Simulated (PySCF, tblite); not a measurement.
Isomers of C6H9FN (doublet state), one GFN2-xTB conformer each. Single-point energies are computed at B3LYP/pcH-1 (PySCF, gas phase, no added dispersion term), electronic only. GFN2-xTB treats the open shell by occupation alone, and not every SCF solution was tested for stability.

```json
{"SMILES": "C[C@@]1(N)[C@H](F)[C@]12[CH]C2", "GFN2-xTB relative energy (kcal/mol)": "35.5"}
{"SMILES": "[CH2]C[C@@H]1C=NC[C@@H]1F", "GFN2-xTB relative energy (kcal/mol)": "0.0"}
{"SMILES": "C[C@@H]1CC=C(F)[C@@H]1[NH]", "GFN2-xTB relative energy (kcal/mol)": "5.3"}
```

Conformers: `[CH3:1][C@@:2]1([NH2:3])[C@H:4]([F:5])[C@:6]12[CH:7][CH2:8]2` (doublet state) with C1–C2–N3–H 57° and 178°; `[CH2:1][CH2:2][C@@H:3]1[CH:4]=[N:5][CH2:6][C@@H:7]1[F:8]` (doublet state) with H–C1–C2–C3 -35° and 150°, C1–C2–C3–C4 -71°; `[CH3:1][C@@H:2]1[CH2:3][CH:4]=[C:5]([F:6])[C@@H:7]1[NH:8]` (doublet state) with C5–C7–N8–H 24°, C1–C2–C3–C4 -95°, C2–C3–C4–C5 -15°, C4–C5–C7–N8 143°, C1–C2–C7–C5 97°.

What does B3LYP/pcH-1 give for the same structures?

| SMILES | B3LYP/pcH-1 E (Eh) | B3LYP/pcH-1 (kcal/mol) | GFN2-xTB (kcal/mol) | point group |
| --- | --- | --- | --- | --- |
| [CH2]C[C@@H]1C=NC[C@@H]1F | -388.58886 | 0.0 | 0.0 | C1 |
| C[C@@H]1CC=C(F)[C@@H]1[NH] | -388.58497 | 2.4 | 5.3 | C1 |
| C[C@@]1(N)[C@H](F)[C@]12[CH]C2 | -388.52034 | 43.0 | 35.5 | C1 |

Both levels put the same isomer lowest; measured from each level's own lowest isomer, the values differ by up to 7.5 kcal/mol (C[C@@]1(N)[C@H](F)[C@]12[CH]C2: 35.5 against 43.0). As drawn, the highest has a three-membered ring, an N–H bond and a quaternary carbon, which the lowest lacks. Neighbours under 5.0 kcal/mol apart ([CH2]C[C@@H]1C=NC[C@@H]1F and C[C@@H]1CC=C(F)[C@@H]1[NH]) can change places with a better method, another conformer or zero-point energy.

What happens when harmonic zero-point energies from GFN2-xTB frequencies are added?

```json
{"SMILES": "[CH2]C[C@@H]1C=NC[C@@H]1F", "ZPE (kcal/mol)": "84.8", "electronic (kcal/mol)": "0.0", "with ZPE (kcal/mol)": "0.0"}
{"SMILES": "C[C@@H]1CC=C(F)[C@@H]1[NH]", "ZPE (kcal/mol)": "85.3", "electronic (kcal/mol)": "2.4", "with ZPE (kcal/mol)": "2.9"}
{"SMILES": "C[C@@]1(N)[C@H](F)[C@]12[CH]C2", "ZPE (kcal/mol)": "84.4", "electronic (kcal/mol)": "43.0", "with ZPE (kcal/mol)": "42.6"}
```

The zero-point energies span 0.9 kcal/mol. The order is unchanged.

As an exercise, what shares would exp(−E/RT) give at 298.15 K from these electronic energies alone (no entropy, no degeneracies)?

RT = 0.592 kcal/mol: [CH2]C[C@@H]1C=NC[C@@H]1F 98.4 %, C[C@@H]1CC=C(F)[C@@H]1[NH] 1.6 %, C[C@@]1(N)[C@H](F)[C@]12[CH]C2 under 0.1 %.

Wall-clock times with 17 atoms in the input: PySCF (3 runs), 90 s to 3.1 min each. They ran on one thread of AMD EPYC or Intel Xeon at 2.5 GHz. The hosts were shared with other jobs.
